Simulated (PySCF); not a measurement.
Compounds:

A. `C1=C(CN)[C@H]2[C@H]3[C@@H]1[C@H]32`
B. SMILES CO[SiH2]O[SiH2]OC
C. SMILES [SiH2](OC)OCO[SiH3]

Spectrum 1. 1H NMR (300 MHz, computed): δ 5.36 (s, 2H), 4.93 (s, 2H), 4.89 (s, 3H), 3.86 (s, 3H). 13C{1H} NMR (computed): δ 84.2 (CH2), 50.4 (CH3).

Spectrum 2. 1H NMR (300 MHz, computed): δ 4.84 (s, 4H), 4.01 (s, 6H). 13C{1H} NMR (computed): δ 52.3 (CH3).

Spectrum 3. 1H NMR (300 MHz, computed): δ 5.75 (d, 1H), 3.93 (m, 2H), 3.50 (s, 2H), 1.62 (m, 1H), 1.56 (m, 1H), 0.55 (br s, 2H). 13C{1H} NMR (computed): δ 162.5 (C), 132.2 (CH), 51.6 (CH), 46.2 (CH2), 39.5 (CH), 38.5 (CH).

PySCF 2.14.0 with density-fitted response routines calculation with coordinates at the GFN2-xTB level and GIAO PBE0/pcSseg-1 shieldings; rapidly exchanging positions averaged, in vacuum, single conformer, no relativistic terms.

Chemical shifts δ = σref − σ; 1H (σref 31.72), 13C (σref 186.93) vs TMS, all at this level. Where no couplings were computed, multiplicities follow the n + 1 count of equivalent neighbours, and m marks all less simple cases (inequivalent or close neighbours, rings, F or P nearby). Shifts are as computed. Against solution values, carbons near 30 ppm lie about +3 ppm off and those near 130 ppm about +5 ppm (rms about the fit 2.1 ppm; single classes can miss by 10 ppm). Of 1328 compounds with measured shifts, 309 miss one by over three times the rms of a fit or turn the order of signals round; such compounds aren't used in these exercises. Signals without a measured value on file couldn't be tested in this way; 1H shifts scatter by 0.2 ppm about their fit, and single ones miss by 0.5 ppm. OH and NH positions are gas-phase values without hydrogen bonding to other molecules.

Task: Match each spectrum to its structure.

Result: 1–C, 2–B, 3–A.

- Spectrum 1 (C): 2 13C signals; δC 84.2 is an sp3 carbon bearing two oxygens; δC 50.4 is a methyl carbon bonded to O.
- Spectrum 2 (B): a single 13C signal, at 52.3 ppm (methyl carbon bonded to O); δH 4.01 is the hydrogen on a methyl carbon bonded to O; δH 4.84 is the hydrogen on a silicon bonded to 2 O.
- Spectrum 3 (A): 6 13C signals; δC 162.5 is a fully substituted alkene carbon; δC 132.2 is an alkene CH.

Time and hardware: 3 timed runs behind this (PBE0/pcSseg-1 NMR shielding; inputs of 17 atoms) needed 24 to 63 s of wall time each, on one thread of various AMD EPYC, Arm Neoverse and Intel Xeon processors. The hosts were shared with other jobs, which can slow a run.
